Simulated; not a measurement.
Trial structure: TaCl5 (intended: SMILES [Cl][Ta]([Cl])([Cl])([Cl])[Cl]), positions of Ta1 and Cl4 exchanged.

```xyz
6

Ta     0.2939     2.1836     0.5226
Cl     1.5969    -0.5904     1.5596
Cl    -1.6044     0.5837    -1.5563
Cl     0.0029     0.0053    -0.0019
Cl     1.2411    -0.9540    -1.6345
Cl    -1.5304    -1.2282     1.1106
```
Charge 0, spin multiplicity 1.

The numbers are results of PBE0/def2-TZVP with def2 ECPs, restricted, not measurements.

After 22 energy evaluations the energy has fallen by 426.9 kcal/mol and the intended bonds are there. Against the start: No longer counted as bonds: Cl2–Cl4 (2.31 → 3.94 Å), Cl3–Cl4 (2.31 → 3.94 Å), Cl4–Cl5 (2.26 → 3.25 Å), Cl4–Cl6 (2.26 → 3.25 Å). Newly counted as bonds: Ta1–Cl5 (3.92 → 2.32 Å), Ta1–Cl6 (3.91 → 2.32 Å). The end point (D3h): minimum.

Final geometry:
```xyz
6

Ta     0.0000     0.0000     0.0000
Cl     1.5210     0.6144     1.5766
Cl    -1.2163     1.5868    -1.0859
Cl    -0.3044    -2.2008    -0.4904
Cl     1.6406     0.1375    -1.6366
Cl    -1.6409    -0.1379     1.6364
```

The drop comes with a large rearrangement: Ta moves back to the centre and Cl4 moves out to a ligand position. Spin–orbit coupling is left out, which matters for heavy atoms. Bonds are judged by distance (1.2 times the sum of covalent radii, 1.32 for bridging hydrogen, 1.5 where pieces are held stiffly; atoms across a flat four-ring of two O, N, S or halogen bridges, and doubly bridged s-block atoms, are not joined).
